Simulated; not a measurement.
**Molecular dynamics of C$_{2}$H$_{7}$BO$_{2}$S**

input.yaml

```yaml
crystal:
  periodic: [false, false, false]
  atoms:
    - { symbol: B, position_ang: [0.565172, -2.262924, 0.485392] }
    - { symbol: S, position_ang: [-0.683297, -1.401091, -0.332852] }
    - { symbol: C, position_ang: [0.20377, 0.176234, -0.825545] }
    - { symbol: O, position_ang: [0.463685, 0.226466, -2.230328] }
    - { symbol: O, position_ang: [-0.593831, 1.337652, -0.512526] }
    - { symbol: C, position_ang: [-0.641906, 1.530162, 0.922915] }
    - { symbol: H, position_ang: [1.623043, -1.808432, 0.635012] }
    - { symbol: H, position_ang: [0.321483, -3.318432, 0.900558] }
    - { symbol: H, position_ang: [1.186681, 0.187417, -0.309809] }
    - { symbol: H, position_ang: [-0.428665, 0.512266, -2.605658] }
    - { symbol: H, position_ang: [-1.251818, 2.423277, 1.104274] }
    - { symbol: H, position_ang: [0.361476, 1.689854, 1.348024] }
    - { symbol: H, position_ang: [-1.10529, 0.67265, 1.435442] }
basis:
  gaussian: { orbitals: STO-3G }
hamiltonian:
  xc: { name: BHLYP }
  dispersion: d4
md:
  timestep: 0.5
  n_steps: 250
  ensemble: nvt_langevin
  temperature: 400.0
  initial_velocities: maxwell_boltzmann
  seed: 289653
  friction: 0.05
scf:
  lower_state_search: "off"
```

Run as:

```bash
$ dft run input.yaml --threads 1 --pin off --max-ram 2048MiB --backend cpu --events-out ev --progress --plain --runs-dir out
```

It starts from a relaxed structure.

Output, in part (step lines, the closing report, with atoms numbered from 0):

```
md step     0: t =     0.00 fs  T =   369.2 K  F+E_penalty+E_count = -17580.34605376 eV  E_kin = 0.620448 eV  (13 SCF iters)
[... lines left out ...]
Total energy: -17579.87973336 eV, -646.0486641304 hartree
Atom 0 at     0.451975    -1.783442     0.802651 Å, force    -0.573822    -2.061554     1.048915 eV/Å
Atom 1 at    -0.745486    -1.231515    -0.325331 Å, force    -0.712091    -1.338354     0.858853 eV/Å
Atom 2 at     0.099638     0.238968    -0.968923 Å, force     1.506823     0.663490     0.197994 eV/Å
Atom 3 at     0.062904     0.221454    -2.419204 Å, force     0.908411    -0.770418     1.025475 eV/Å
Atom 4 at    -0.409799     1.526183    -0.529807 Å, force     0.167899    -0.189012    -1.437193 eV/Å
Atom 5 at    -0.462923     1.619387     0.904596 Å, force    -0.387031    -0.754049    -0.139978 eV/Å
Atom 6 at     1.445905    -1.286508     1.065598 Å, force     0.502588     0.886358    -0.393323 eV/Å
Atom 7 at     0.327059    -2.803503     1.432768 Å, force    -0.498169     1.054852    -0.924740 eV/Å
Atom 8 at     1.140189     0.064212    -0.546962 Å, force    -0.459706     0.867876    -1.050672 eV/Å
Atom 9 at    -0.467230     1.029093    -2.623311 Å, force    -0.703426     1.091078    -0.139514 eV/Å
Atom 10 at    -0.402468     2.677472     1.155550 Å, force    -0.454556     0.361395     0.159895 eV/Å
Atom 11 at     0.404668     1.136761     1.366335 Å, force    -0.016018    -0.289567     0.303749 eV/Å
Atom 12 at    -1.420515     1.143834     1.229102 Å, force     0.719096     0.477906     0.490540 eV/Å
Dipole moment:    -0.085853     0.332387     0.167986 e Å
```

The steps, from the saved trajectory:

```json
{"time (fs)": "0.0", "T (K)": "369", "potential energy less start (eV)": "0.000"}
{"time (fs)": "4.0", "T (K)": "257", "potential energy less start (eV)": "0.123"}
{"time (fs)": "8.0", "T (K)": "188", "potential energy less start (eV)": "0.206"}
{"time (fs)": "12.0", "T (K)": "174", "potential energy less start (eV)": "0.210"}
{"time (fs)": "16.0", "T (K)": "329", "potential energy less start (eV)": "0.184"}
{"time (fs)": "20.0", "T (K)": "281", "potential energy less start (eV)": "0.209"}
{"time (fs)": "24.0", "T (K)": "312", "potential energy less start (eV)": "0.200"}
{"time (fs)": "28.0", "T (K)": "353", "potential energy less start (eV)": "0.237"}
{"time (fs)": "32.0", "T (K)": "274", "potential energy less start (eV)": "0.387"}
{"time (fs)": "36.0", "T (K)": "225", "potential energy less start (eV)": "0.536"}
{"time (fs)": "40.0", "T (K)": "302", "potential energy less start (eV)": "0.418"}
{"time (fs)": "44.0", "T (K)": "361", "potential energy less start (eV)": "0.477"}
{"time (fs)": "48.0", "T (K)": "339", "potential energy less start (eV)": "0.556"}
{"time (fs)": "52.0", "T (K)": "532", "potential energy less start (eV)": "0.396"}
{"time (fs)": "56.0", "T (K)": "341", "potential energy less start (eV)": "0.555"}
{"time (fs)": "60.0", "T (K)": "405", "potential energy less start (eV)": "0.493"}
{"time (fs)": "64.0", "T (K)": "378", "potential energy less start (eV)": "0.452"}
{"time (fs)": "68.0", "T (K)": "331", "potential energy less start (eV)": "0.474"}
{"time (fs)": "72.0", "T (K)": "192", "potential energy less start (eV)": "0.625"}
{"time (fs)": "76.0", "T (K)": "293", "potential energy less start (eV)": "0.561"}
{"time (fs)": "80.0", "T (K)": "207", "potential energy less start (eV)": "0.575"}
{"time (fs)": "84.0", "T (K)": "292", "potential energy less start (eV)": "0.431"}
{"time (fs)": "88.0", "T (K)": "260", "potential energy less start (eV)": "0.491"}
{"time (fs)": "92.0", "T (K)": "384", "potential energy less start (eV)": "0.404"}
{"time (fs)": "96.0", "T (K)": "344", "potential energy less start (eV)": "0.502"}
{"time (fs)": "100.0", "T (K)": "316", "potential energy less start (eV)": "0.519"}
{"time (fs)": "104.0", "T (K)": "366", "potential energy less start (eV)": "0.708"}
{"time (fs)": "108.0", "T (K)": "451", "potential energy less start (eV)": "0.594"}
{"time (fs)": "112.0", "T (K)": "558", "potential energy less start (eV)": "0.425"}
{"time (fs)": "116.0", "T (K)": "294", "potential energy less start (eV)": "0.615"}
{"time (fs)": "120.0", "T (K)": "347", "potential energy less start (eV)": "0.486"}
{"time (fs)": "124.0", "T (K)": "409", "potential energy less start (eV)": "0.416"}
```

The run went to its last step. The mean temperature of the second half is 15 % below the set value. A run of 0.12 ps of so small a system gives no equilibrium averages. Limits of this set-up: minimal basis.

The same pairs are bonded in the first frame and the last. Pairs count as bonded within 1.25 times the sum of covalent radii (0.12 Å more for H–H).

Last frame:

```xyz
13
Properties=species:S:1:pos:R:3
B 0.452 -1.783 0.803
S -0.746 -1.232 -0.325
C 0.100 0.239 -0.969
O 0.063 0.222 -2.419
O -0.410 1.526 -0.530
C -0.463 1.619 0.905
H 1.446 -1.286 1.066
H 0.327 -2.804 1.433
H 1.140 0.064 -0.547
H -0.467 1.029 -2.623
H -0.403 2.678 1.156
H 0.405 1.137 1.366
H -1.421 1.144 1.229
```

Run time: 9.4 min on 1 thread of Arm Neoverse V1, on a shared host, peak memory 0.095 GiB.
